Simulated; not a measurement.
Input (CCSD(T)/def2-SVPD):

Input:
```yaml
crystal:
  periodic: [false, false, false]
  atoms:
    - {symbol: O, position_ang: [-1.05752451, -0.01592736, -0.05367498]}
    - {symbol: H, position_ang: [-1.26037887, 0.85551842, 0.34715648]}
    - {symbol: H, position_ang: [-1.15319404, -0.67761238, 0.66373553]}
    - {symbol: O, position_ang: [1.05733295, -0.02561551, 0.05369969]}
    - {symbol: H, position_ang: [1.26821314, 0.84344485, -0.34816737]}
    - {symbol: H, position_ang: [1.14689228, -0.68900791, -0.66292238]}
basis:
  gaussian:
    orbitals: def2-SVPD
magnetization: {spin_polarized: false}
correlation: {method: ccsd_t, electrons: outside_noble_gas}
```

End of the output:

```
reference -4133.35547469 eV, -151.8980120059 hartree; 8, 8 occupied and 68, 68 virtual orbitals, 758 factors
second order -11.94835451 eV of doubles, -0.00000000 eV of singles
coupled cluster: 0.19 GiB planned
cycle   1  -12.03341053 eV  change   -8.5e-2 eV  update   8.0e-2
cycle   2  -12.29168861 eV  change   -2.6e-1 eV  update   2.2e-2
cycle   3  -12.37172198 eV  change   -8.0e-2 eV  update   1.3e-2
cycle   4  -12.36831402 eV  change    3.4e-3 eV  update   3.3e-3
cycle   5  -12.36622251 eV  change    2.1e-3 eV  update   1.7e-3
cycle   6  -12.36683431 eV  change   -6.1e-4 eV  update   6.4e-4
cycle   7  -12.36676278 eV  change    7.2e-5 eV  update   2.5e-4
cycle   8  -12.36663007 eV  change    1.3e-4 eV  update   1.0e-4
cycle   9  -12.36664965 eV  change   -2.0e-5 eV  update   3.6e-5
cycle  10  -12.36666256 eV  change   -1.3e-5 eV  update   1.2e-5
perturbative correction -0.29574248 eV, -0.0108683357 hartree
Total energy: -4146.01787973 eV, -152.3633468082 hartree
```

This state (charge 0, singlet) is run at the relaxed geometry of the species with charge 1 and multiplicity 2.
